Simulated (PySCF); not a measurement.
Electron correlation in Cr²⁺ (chromium, charge +2)

[Ar] 3d3 4s1, high-spin 5F determinant (an excited configuration). Calculation: PySCF 2.14, in aug-cc-pVDZ-DK; the spin-free X2C one-electron Hamiltonian (Gaussian nucleus). Frozen: [Ar]; 4 electrons correlated.

```json
{"level": "CCSD", "correlation energy (mhartree)": "-22.41"}
{"level": "(T)", "correlation energy (mhartree)": "-0.11"}
{"level": "CCSD(T)", "correlation energy (mhartree)": "-22.52"}
```

Diagnostics: T1 = 0.0040, D1 = 0.0057, largest double amplitude 0.022.

Question: Is a single reference adequate?

Answer: Yes: T1 lies below 0.03 and no double amplitude reaches 0.07.
